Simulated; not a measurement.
Calculated with an electronic-structure code (gas phase, PBE0-D4/def2-TZVP geometries, no zero-point term in ΔE). CCSD(T)/CBS is the MP2 limit (def2-TZVPP, def2-QZVPP) plus CCSD(T) − MP2 in def2-TZVPP, frozen cores. This one scheme is used for every species. Functionals use def2-TZVPP. Each species was taken in one conformer, which may not be the lowest.

`BO[SiH2]C` + `CC=N` → `BN=CC` + `C[SiH2]O`  (ligand exchange at a B–O bond)

```tsv
level	ΔE (kcal/mol)
CAM-B3LYP	3.9
SCS-MP2/def2-QZVPP	6.3
```

Question: What does CCSD(T)/CBS give? (Estimate.)

Answer: the program gave: +5.4 kcal/mol. The listed levels differ from it by -1.5, 0.9 kcal/mol.

Largest T1 diagnostic among the species: 0.015.

From BLYP to BHLYP (50 % exact exchange), in def2-TZVPP and without D4, ΔE moves by +4.1 kcal/mol. Leaving LDA and LC-ωPBE aside and taking each functional with its dispersion term where it has one, the values, not all of them listed here, spread over 5.7 kcal/mol, from PBE-D4 to BHLYP-D4. LDA lies −2.6 kcal/mol from PBE without D4.

CCSD(T)/CBS has its own doubt, a few kJ/mol and more with outer-core shells, so smaller differences from it don't rank the levels.

Wall times of runs on species here (8 to 11 atoms): PBE0-D4/def2-TZVPP single point (4 runs), 1.1 to 2.6 s each; PBE0-D4/def2-TZVP vibrational analysis (4 runs), 29 s to 2.1 min each. They ran on 2 threads of AMD EPYC 9R45 or Arm Neoverse V2 (where recorded). Some hosts were shared with other jobs. The program was a development build.
